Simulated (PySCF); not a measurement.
Cost against size for one kind of job: PySCF 2.14.0, density-fitted response routines, GIAO PBE0/pcSseg-1 NMR shielding, non-relativistic, gas phase; work: shieldings, charges and field gradients. Hardware: one thread of an Arm Neoverse N1 (shared host). The host was shared with other jobs, so the times are rough.

| species (SMILES) | atoms | electrons | basis functions | SCF cycles | wall time |
| --- | --- | --- | --- | --- | --- |
| CCCCC#[O+] | 15 | 46 | 147 | 14 | ? |
| C[Si@@H](P)C[SiH3] | 16 | 66 | 161 | 12 | 30 s |
| CC[Si@H](P)[Si](F)(F)F | 16 | 90 | 197 | 12 | 60 s |
| C[Si@@H](C[SiH3])C[SiH2]F | 20 | 82 | 205 | 12 | 67 s |
| C=C(C)B[SiH2]COC | 21 | 70 | 208 | 14 | 76 s |
| N#CCCCC[B@@H-]([NH3+])Cl | 21 | 78 | 220 | 14 | 71 s |
| CC#C[Si@H](P)[SiH](C)C | 21 | 86 | 222 | 14 | 79 s |
| C[Si@](O)(C[SiH3])C[SiH2]F | 21 | 90 | 222 | 13 | 82 s |
| C=[CH][Ge]([CH3])([CH3])[O][GaH2] | 18 | 106 | 222 | 13 | 92 s |
| C=C(BO/C(Cl)=C\Cl)CC | 19 | 92 | 229 | 14 | 88 s |
| C/C=C(\CB(Cl)Cl)C(C)=O | 19 | 92 | 229 | 15 | 94 s |
| C=C[Si@@H](CC)[Se][SiH2]F | 19 | 106 | 229 | 12 | 98 s |

Estimate the withheld figures.

`CCCCC#[O+]`: 26 s.
